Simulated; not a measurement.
The same ligand exchange along the group B, Al, In.

Program: an electronic-structure code. Geometries: PBE0-D4/def2-TZVP. ΔE: electronic, gas phase. CBS: MP2 limit from def2 TZ/QZ plus the TZ coupled-cluster correction, frozen cores. This one scheme is used for every species. Functionals use def2-TZVPP. def2 core potentials past Kr. For In outer-core shells are correlated without core-valence functions, which leaves a few kJ/mol of doubt a bond. One conformer a species, not always the lowest.

```json
{"reaction": "`COB(F)F` + HCl → `COB(F)Cl` + H–F", "ωB97X-V (kJ/mol)": "60", "PBE-D4 (kJ/mol)": "50", "CCSD/CBS(def2) (kJ/mol)": "59"}
{"reaction": "`C[O][Al]([F])[F]` + HCl → `C[O][Al]([F])[Cl]` + H–F", "ωB97X-V (kJ/mol)": "19", "PBE-D4 (kJ/mol)": "15", "CCSD/CBS(def2) (kJ/mol)": "19"}
{"reaction": "`C[O][In]([F])[F]` + HCl → `C[O][In]([F])[Cl]` + H–F", "ωB97X-V (kJ/mol)": "-60", "PBE-D4 (kJ/mol)": "-60", "CCSD/CBS(def2) (kJ/mol)": "-68"}
```

Task: Give the CCSD(T)/CBS values in the same order. (An estimate is asked.)

Result: Computed: 55, 17, -67 kJ/mol.

Largest T1 diagnostic: 0.017, for `C[O][In]([F])[F]`.

Wall times of runs on species here (2 to 8 atoms): PBE-D4/def2-TZVPP single point (8 runs), 0.2 to 3.4 s each; PBE0-D4/def2-TZVP vibrational analysis (8 runs), 1.2 s to 2.9 min each. They ran on 2 to 4 threads of Arm Neoverse V1 (where recorded). Some hosts were shared, and the program was a development build.
